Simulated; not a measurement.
Input (CCSD(T)/aug-cc-pV(D+d)Z):
A basis named .json is the Basis Set Exchange file of that set.

Input:
```yaml
crystal:
  periodic: [false, false, false]
  atoms:
    - {symbol: Si, position_ang: [-0.00000000, -0.00000000, -1.16885582]}
    - {symbol: S, position_ang: [0.00000000, 0.00000000, 1.02274885]}
basis:
  gaussian:
    orbitals: aug-cc-pV_D+d_Z.json
magnetization: {spin_polarized: true, initial_magnetization: 2}
correlation: {method: ccsd_t, electrons: outside_noble_gas}
output: {forces: true}
```

Output:

```
Functional definition: HF
integrals: 0.06 GiB planned
659 factors; integrals over basis functions are off by at most 6.4e-4 eV
mean field: 0.18 GiB planned
mean field evaluation 1: about -18675.9580 eV, gradient 1.1e1 eV
mean field evaluation 2: about -18675.9724 eV, gradient 1.1e1 eV
mean field evaluation 4: about -18677.2655 eV, gradient 2.0e0 eV
mean field evaluation 8: about -18677.3485 eV, gradient 3.0e-1 eV
mean field evaluation 16: about -18677.3530 eV, gradient 3.0e-6 eV
mean field evaluation 32: about -18678.3784 eV, gradient 1.5e-6 eV
mean field evaluation 64: about -18677.3530 eV, gradient 1.2e-3 eV
mean field evaluation 96: about -18678.0500 eV, gradient 1.7e-2 eV
mean field evaluation 128: about -18678.3751 eV, gradient 3.5e-1 eV
mean field evaluation 160: about -18677.3530 eV, gradient 9.1e-3 eV
mean field evaluation 192: about -18674.1918 eV, gradient 1.3e1 eV
mean field evaluation 224: about -18678.0505 eV, gradient 3.4e-3 eV
mean field evaluation 256: about -18677.3530 eV, gradient 1.4e-2 eV
mean field evaluation 288: about -18677.1712 eV, gradient 4.9e-1 eV
mean field evaluation 320: about -18677.2039 eV, gradient 1.4e-1 eV
mean field evaluation 352: about -18677.2039 eV, gradient 1.4e-1 eV
mean field evaluation 384: about -18677.1938 eV, gradient 1.6e-1 eV
mean field evaluation 416: about -18677.2067 eV, gradient 9.3e-2 eV
mean field evaluation 448: about -18677.2151 eV, gradient 1.9e-1 eV
mean field evaluation 480: about -18675.0642 eV, gradient 5.8e0 eV
mean field evaluation 512: about -18675.0448 eV, gradient 2.0e0 eV
mean field evaluation 544: about -18672.7704 eV, gradient 1.2e1 eV
mean field evaluation 576: about -18678.3784 eV, gradient 1.4e-3 eV
mean field evaluation 608: about -18678.0505 eV, gradient 5.2e-4 eV
mean field evaluation 640: about -18675.1814 eV, gradient 5.4e-2 eV
mean field evaluation 672: about -18674.6303 eV, gradient 2.1e-2 eV
mean field evaluation 704: about -18677.1953 eV, gradient 1.3e-1 eV
mean field evaluation 736: about -18674.5450 eV, gradient 1.5e1 eV
mean field -18678.37839280 eV, -686.4177452759 hartree, gradient 8.3e-6 eV, S^2 2.037681; 20 other end points of the search recorded, 0 dependent functions left out
determinant -18678.37839280 eV, -686.4177452759 hartree, with singles and doubles -18684.01581994 eV, -686.6249169019 hartree
determinant -18678.05049964 eV, -686.4056954243 hartree, with singles and doubles -18683.71516941 eV, -686.6138681989 hartree
determinant -18677.35300383 eV, -686.3800629262 hartree, with singles and doubles -18683.39275612 eV, -686.6020197289 hartree
determinant -18675.18159405 eV, -686.3002650884 hartree, with singles and doubles -18680.72716725 eV, -686.5040611450 hartree
determinant -18678.37839280 eV, -686.4177452759 hartree, with singles and doubles -18684.02107271 eV, -686.6251099376 hartree
determinant -18678.05049964 eV, -686.4056954243 hartree, with singles and doubles -18683.71993929 eV, -686.6140434886 hartree
10 core orbitals not correlated
reference -18678.37839280 eV, -686.4177452759 hartree; 6, 4 occupied and 48, 50 virtual orbitals, 659 factors
densities: 0.25 GiB planned
second order -4.67474378 eV of doubles, -0.00000000 eV of singles
coupled cluster: 0.19 GiB planned
cycle   1  -5.64268000 eV  change   -9.5e-8 eV  update   1.9e-6
cycle   2  -5.64267921 eV  change    7.9e-7 eV  update   1.1e-6
cycle   3  -5.64267931 eV  change   -9.2e-8 eV  update   5.8e-7
cycle   4  -5.64267930 eV  change    2.8e-9 eV  update   1.9e-7
perturbative correction -0.22917442 eV, -0.0084220047 hartree
the calculation of the forces begins
Total energy: -18684.25024653 eV, -686.6335319203 hartree
Atom 0 at    -0.000000    -0.000000    -1.168856 Å, force     0.000000    -0.000000    -0.251267 eV/Å
Atom 1 at     0.000000     0.000000     1.022749 Å, force    -0.000000    -0.000000     0.251267 eV/Å
Dipole moment:     0.000000     0.000000    -0.053985 e Å
```

This is an excited triplet: at this geometry the singlet lies 2.49 eV lower at CCSD(T)/CBS(aug-cc-pV(T+d)Z,aug-cc-pV(Q+d)Z).
